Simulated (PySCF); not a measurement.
## Electric field gradients of W(CO)6 ([O+]#[C-]->[W](<-[C-]#[O+])(<-[C-]#[O+])(<-[C-]#[O+])(<-[C-]#[O+])<-[C-]#[O+], C6O6W)

Geometry:
| atom | x (Å) | y (Å) | z (Å) |
| --- | --- | --- | --- |
| W1 | 0.001 | 0.000 | 0.000 |
| C2 | -0.010 | -0.003 | 2.010 |
| O3 | -0.018 | -0.005 | 3.147 |
| C4 | 0.010 | 0.004 | -2.011 |
| O5 | 0.016 | 0.008 | -3.147 |
| C6 | 2.011 | 0.008 | 0.006 |
| O7 | 3.148 | 0.014 | 0.008 |
| C8 | -2.010 | -0.009 | -0.008 |
| O9 | -3.147 | -0.015 | -0.012 |
| C10 | -0.010 | 2.010 | 0.003 |
| O11 | -0.017 | 3.147 | 0.006 |
| C12 | 0.011 | -2.010 | -0.001 |
| O13 | 0.016 | -3.147 | 0.000 |

Level of theory for the field gradients with picture change: PBE0/pcJ-1 (dyall-v2z on W), 2c X2C, spin–orbit coupling included (SNSO), isolated molecule, finite nuclei, GFN2-xTB geometry (PySCF 2.14.0). The geometry comes from tight binding, so the shape of the complex may be an artefact.

Quadrupole moments (barn): 17O -0.02558.

Problem. Give Vzz, the asymmetry η and eQq/h.

Solution. 
```csv
nucleus,atoms,Vzz (au),η,eQq/h (MHz)
17O,O3/O5/O7/O9/O11/O13,-0.265,0.00,1.59
```

The PBE0/pcJ-1 W:dyall-v2z NMR shielding run behind this (13 atoms in its input) needed 25 min of wall time on 2 threads of AMD EPYC 7R43, with a peak memory of 4.5 GiB. The host was shared with other jobs.
